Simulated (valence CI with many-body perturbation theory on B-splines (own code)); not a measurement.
Values are calculated unless marked as measured or tabulated.
**Bh⁴³⁺: what the settings do**

Method: configuration interaction combined with many-body perturbation theory (CI+MBPT): four valence electrons over a frozen Dirac-Fock core [Kr] 4d10 4f14, radial functions for each j: 6 s, 6 p, 5 d, 3 f, 1 g, with the one-electron correlation potential Σ1 (screened to all orders), the two-electron term Σ2, the three-electron term Σ3, Breit, model QED; selected single and double excitations, second order for the rest, scaled by the run's own slope (own B-spline code, finite nucleus).

The last digits are not significant, and no measured levels were compared; by estimate large intervals hold to a few tenths of a per cent, small ones and those within an open d or f shell to about a per cent. The list stops below the first excitations out of the core. The start configuration was taken from a lighter ion of the sequence.

The reference run has the lowest level (5s^2 5p1/2^2) J=0 and an ionisation energy of 1886.88 eV. Its largest variational space holds 4958 state functions.

Levels are named by their leading jj configuration (3d3/2^4 stands for four electrons in 3d with j = 3/2), which in mixed levels can hold well under half, so a name can repeat and another be missing.

Changed runs:
A. scale of Σ1 1 → 0; scale of Σ2 1 → 0; three-electron term on → off
B. scale of Σ2 1 → 0.8
C. averaging of valence orbitals over low configurations on → off; Breit term on → off; QED terms on → off
D. start configuration 5s2 5p2 → 5s2 5p3 (bad on purpose)

Excitation energies of the reference run in cm⁻¹, and shifts in cm⁻¹:

```json
{"Level": "(5s^2 5p1/2 5p3/2) J=1", "Reference": "1562690", "A": "-13693", "B": "-1072", "C": "+17100"}
{"Level": "(5s^2 5p1/2 5p3/2) J=2", "Reference": "1589350", "A": "-12843", "B": "-921", "C": "+17215"}
{"Level": "(5s 5p1/2^2 5p3/2) J=2", "Reference": "2372680", "A": "-14956", "B": "-1412", "C": "+18892"}
{"Level": "(5s 5p1/2^2 5p3/2) J=1", "Reference": "2462020", "A": "-6661", "B": "+246", "C": "+18797"}
{"Level": "Ionisation energy (eV)", "Reference": "1886.88", "A": "-4.59", "B": "-0.26", "C": "+3.95"}
```

Run D: It gave no result: the electrons of core and valence do not add up to the charge. The program said: "core and valence hold 65 electrons, the ion has 64".

Timing: 4 of the runs behind this needed 65 to 68 s of wall time each, on one thread of Arm Neoverse V1. The hosts were shared, so the times are rough.
